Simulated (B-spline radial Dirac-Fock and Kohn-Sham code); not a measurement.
Kohn-Sham estimates against Dirac-Fock for the levels of Po⁴⁺

System: the Po⁴⁺ ion, [Xe] 4f14 5d10 6s2.

The density-functional columns are spherical, spin-unpolarised Dirac-Kohn-Sham results without Breit or QED terms: −ε is minus the orbital energy of the initial state and ΔSCF the difference of two total energies. The reference in the last column comes from ΔSCF Dirac-Fock with Breit, self-energy and vacuum polarisation, finite nucleus, configuration average. All numbers are from a radial atomic solver, in eV; a selection of levels is shown. The Kohn-Sham columns are given as differences from the reference. For the 1s level of heavy atoms much of the gap between ΔSCF and the reference is the Breit and QED part, -536.4 eV here; for other levels the error of the functional can be larger.

```csv
level,LDA −ε − DF,LDA ΔSCF − DF,PBE −ε − DF,PBE ΔSCF − DF,Dirac-Fock
K,-141.4,+526.9,-69.9,+600.8,93146.4
L1,-178.3,-51.1,-167.4,-40.6,16985.6
L2,-118.4,+46.5,-113.2,+51.5,16289.4
L3,-143.8,-9.0,-141.2,-6.6,13861.2
M1,-103.1,-63.7,-100.2,-61.0,4212.6
M2,-81.9,-39.5,-80.8,-38.5,3900.7
M3,-82.0,-44.4,-81.6,-44.1,3349.7
M4,-58.7,-13.7,-59.0,-14.0,2846.5
M5,-60.7,-17.4,-61.1,-17.8,2732.0
N1,-59.8,-40.8,-58.5,-39.5,1046.2
N2,-50.6,-31.6,-50.0,-31.0,909.6
N3,-49.9,-32.1,-49.2,-31.4,771.9
N4,-36.4,-18.7,-36.4,-18.8,550.4
N5,-36.3,-19.0,-36.3,-19.0,524.7
N6,-16.8,+0.5,-17.3,0.0,234.2
N7,-17.0,+0.1,-17.5,-0.4,228.4
O1,-21.5,-10.6,-21.9,-11.0,233.9
O2,-16.6,-6.1,-17.0,-6.6,183.8
O3,-17.0,-7.2,-17.2,-7.3,156.8
O4,-7.5,+1.2,-7.8,+1.0,83.32
O5,-7.6,+1.0,-7.8,+0.7,79.86
P1,-2.3,+3.6,-2.8,+3.0,56.60
```

For the outermost level NIST gives 57 ± 1.9 eV (theoretical); the differences from it are LDA −ε -2.70, LDA ΔSCF +3.16, PBE −ε -3.21, PBE ΔSCF +2.61, Dirac-Fock -0.40 eV.

Values without a named source are computed, but for edge energies of neutral atoms, which are taken from tables.
